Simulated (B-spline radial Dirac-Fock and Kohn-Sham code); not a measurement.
**Ac³⁴⁺: L2-M23M23 lines in intermediate coupling**

System: Ac³⁴⁺, configuration [Kr] 4d10 4f9.

Method: Dirac-Fock energy differences between relaxed states, corrected for Breit and QED terms. Computed with a B-spline atomic structure program. The two-hole levels come from diagonalising the Coulomb interaction among the jj configurations; intensities are independent-particle Coulomb rates. Kinetic energies are from the vacuum level. Electron correlation is not included. Open outer shells are spectators and are not coupled to the holes.

```
kinetic energy (eV)  J  leading jj holes (weight)  leading LS term (weight)  intensity (%)
             8473.2  0                M2M2 (1.00)                ³P0 (0.65)           27.6
             9230.3  2                M2M3 (1.00)                ¹D2 (0.68)           48.8
             9242.3  1                M2M3 (1.00)                ³P1 (1.00)           22.5
             9963.9  0                M3M3 (1.00)                ¹S0 (0.65)            0.7
             9987.7  2                M3M3 (1.00)                ³P2 (0.68)            0.4
```

The strongest line, by its leading LS label ¹D2, lies at 9230.3 eV. The mean weight of the leading component is 1.00 in jj and 0.73 in LS coupling, so jj labels describe these levels better.
